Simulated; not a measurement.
Start from `C[SiH]([SiH3])[S][AlH2]` and change one atom or group to get `C[SiH]([SiH3])BN`.

PBE0-D4/def2-TZVP geometries, multiplicity 1. Each molecule was computed in one conformer, which needn't be the lowest.

```csv
property,`C[SiH]([SiH3])[S][AlH2]`
LUMO energy (B3LYP/def2-TZVPP) / eV,-0.95
size of the dipole moment (B3LYP/def2-TZVPP) / D,2.38
HOMO energy (PBE/def2-TZVPP) / eV,-5.97
LUMO energy (PBE0/def2-TZVPP) / eV,-0.82
HOMO energy (PBE0/def2-TZVPP) / eV,-7.10
HOMO energy (B3LYP/def2-TZVPP) / eV,-6.87
```

**Question.** Give the same properties after the change, and the shifts. (Best estimate.)

**Answer.** Computed: 
```json
{"property": "LUMO energy (B3LYP/def2-TZVPP) / eV", "`C[SiH]([SiH3])BN`": "-0.88", "shift": "0.07"}
{"property": "size of the dipole moment (B3LYP/def2-TZVPP) / D", "`C[SiH]([SiH3])BN`": "2.27", "shift": "-0.11"}
{"property": "HOMO energy (PBE/def2-TZVPP) / eV", "`C[SiH]([SiH3])BN`": "-6.19", "shift": "-0.22"}
{"property": "LUMO energy (PBE0/def2-TZVPP) / eV", "`C[SiH]([SiH3])BN`": "-0.71", "shift": "0.11"}
{"property": "HOMO energy (PBE0/def2-TZVPP) / eV", "`C[SiH]([SiH3])BN`": "-7.31", "shift": "-0.21"}
{"property": "HOMO energy (B3LYP/def2-TZVPP) / eV", "`C[SiH]([SiH3])BN`": "-7.13", "shift": "-0.26"}
```

With PBE0 the HOMO falls by 0.21 eV and the LUMO rises by 0.11 eV, so the gap widens by about 0.32 eV. PBE moves the HOMO by -0.22 eV and ωB97M-V by -0.17 eV. Dipoles are sizes alone; their direction can turn.

B3LYP here is the variant with VWN-RPA as its local correlation; programs differ in this.

Positive LUMOs are unbound, so they and the gaps depend on the basis.

Wall times of runs on species here (14 to 15 atoms): PBE0-D4/def2-TZVPP single point (2 runs), 4 to 6.5 s each; wB97M-V/def2-TZVPP single point (2 runs), 16 to 22 s each; PBE0-D4/def2-TZVP relaxation (2 runs), 26 to 53 s each. They ran on 4 threads of Arm Neoverse V1 or Arm Neoverse V2. The hosts were shared, so the times are rough. The program was a development build.
